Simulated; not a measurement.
All-electron atom: Bh1.75+ in [Rn] 5f14 6d(up 2.5, down 2.5) 7s(up 0.25, down 0) (fractional occupations, a model configuration).

All-electron calculation, scalar-relativistic Kohn-Sham, LDA (Slater exchange, Perdew-Wang correlation), spin-polarised, spherical densities, point nucleus. Program: a radial shooting solver on a logarithmic mesh with Libxc functionals.

Energy parts (Ry):
| part | energy |
|---|---|
| total | -83096.5562 |
| kinetic | 107204.5623 |
| electron-nucleus | -218988.1665 |
| Hartree | 29899.7813 |
| exchange-correlation | -1212.7332 |

Orbitals (lengths in bohr, moments of r in powers of bohr; <r^-3> diverges for s and p1/2):
orbital  occ.  eigenvalue (Ry)       <r^4>   <1/r>  <r^-3>
1s up       1        -12545.05   8.180e-08   169.6       -
1s down     1        -12545.05   8.180e-08   169.6       -
2s up       1        -2498.637  0.00001029   39.92       -
2s down     1        -2498.637  0.00001029   39.92       -
2p up       3        -1926.796  0.00001162   29.46   93400
2p down     3        -1926.796  0.00001162   29.46   93400
3s up       1        -661.0399   0.0003650   14.34       -
3s down     1        -661.0398   0.0003650   14.34       -
3p up       3        -507.6520   0.0005126   11.50   24100
3p down     3        -507.6519   0.0005126   11.50   24100
3d up       5        -407.3234   0.0004078   10.43    2256
3d down     5        -407.3232   0.0004078   10.43    2256
4s up       1        -184.1565    0.006911   6.271       -
4s down     1        -184.1563    0.006911   6.271       -
4p up       3        -134.5298     0.01080   5.188    6846
4p down     3        -134.5296     0.01080   5.188    6846
4d up       5        -96.33086     0.01315   4.659   600.0
4d down     5        -96.33063     0.01315   4.659   600.0
4f up       7        -59.47661     0.01241   4.312   140.3
4f down     7        -59.47639     0.01241   4.312   140.3
5s up       1        -46.04635      0.1042   2.948       -
5s down     1        -46.04604      0.1042   2.948       -
5p up       3        -29.75301      0.1873   2.436    1888
5p down     3        -29.75262      0.1873   2.436    1888
5d up       5        -16.17198      0.3382   2.065   142.7
5d down     5        -16.17147      0.3381   2.065   142.7
5f up       7         -3.74078       1.207   1.575   21.57
5f down     7         -3.73995       1.205   1.575   21.58
6s up       1         -8.32740       2.134   1.289       -
6s down     1         -8.32638       2.133   1.289       -
6p up       3         -4.30775       5.825  0.9810   325.3
6p down     3         -4.30519       5.806  0.9816   325.6
6d up     2.5         -1.36560       37.94  0.6295   12.00
6d down   2.5         -1.35711       37.75  0.6309   12.08
7s up    0.25         -1.51150       85.11  0.4812       -
7s down     0         -1.49911       85.48  0.4813       -

The highest occupied level is 6d down at -18.464 eV. The configuration is held as typed, so some empty levels lie below it. Summed over all electrons, <r^2> = 61.93 bohr^2, which gives a Langevin (diamagnetic) susceptibility term of -49.1 x 10^-6 cm^3/mol. The density falls to 0.001 e/bohr^3 at r = 4.03 bohr.

Time and hardware: the run behind this took 0.43 s of wall time on one thread (processor not recorded).
